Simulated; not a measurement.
Reactions of BGaH$_{6}$Si (`[BH2][GaH][SiH3]`).

Calculated with an electronic-structure code (gas phase, PBE0-D4/def2-TZVP geometries, no zero-point term in ΔE). CCSD(T)/CBS is the MP2 limit (def2-TZVPP, def2-QZVPP) plus CCSD(T) − MP2 in def2-TZVPP, frozen cores. This one scheme is used for every species. DFT in def2-TZVPP. For Ga outer-core shells are correlated without core-valence functions, which leaves a few kJ/mol of doubt a bond. Scalar relativity is left out up to krypton. One conformer a species, not always the lowest.

| reaction | B2PLYP (kJ/mol) | PBE-D4 (kJ/mol) | CCSD/CBS(def2) (kJ/mol) | CCSD(T)/CBS(def2) (kJ/mol) |
| --- | --- | --- | --- | --- |
| `[BH2][GaH][SiH3]` + H₂O → `[BH2][GaH][OH]` + SiH₄ | -55 | -31 | -44 | -44 |
| `[BH2][GaH][SiH3]` + `N=C([SiH3])S` → `BSC(=N)[SiH3]` + `[SiH3][GaH2]` | -107 | -105 | -100 | -104 |
| `[BH2][GaH][SiH3]` + `FC(F)F` → `BC(F)(F)F` + `[SiH3][GaH2]` | 12 | 18 | 16 | 17 |
| `[BH2][GaH][SiH3]` + H₂ → `[BH2][GaH2]` + SiH₄ | -4 | 15 | -1 | 4 |
| `[BH2][GaH][SiH3]` + `F[SiH2]P` → `F[SiH2]P[SiH3]` + `[BH2][GaH2]` | -2 | -1 | -3 | -4 |
| `[BH2][GaH][SiH3]` + H–F → `[BH2][GaH][F]` + SiH₄ | -92 | -65 | -78 | -75 |
| `[BH2][GaH][SiH3]` + `CCO` → `[BH2][GaH][O]CC` + SiH₄ | -55 | -32 | -49 | -50 |
| `[BH2][GaH][SiH3]` → `[BH2][GaH2]` + `[SiH2]` | 253 | 273 | 255 | 260 |
| `[BH2][GaH][SiH3]` + `N[SiH3]` → `[SiH3][NH][GaH][SiH3]` + BH₃ | -75 | -58 | -74 | -76 |
| `[BH2][GaH][SiH3]` + `BN` → `BNB` + `[SiH3][GaH2]` | -114 | -99 | -109 | -108 |

Largest T1 diagnostic: 0.015, for `BSC(=N)[SiH3]`.

Wall-clock times of runs on species here (2 to 13 atoms): PBE-D4/def2-TZVPP single point (23 runs), 0.1 to 7.5 s each on 2 to 4 threads, plus one NVIDIA H100 GPU for one of the runs; PBE0-D4/def2-TZVP vibrational analysis (20 runs), 0.15 s to 3.6 min each on 2 to 4 threads. They ran on various AMD EPYC, Arm Neoverse and Intel Xeon processors (where recorded). Some hosts and some GPUs were shared, and the program was a development build.
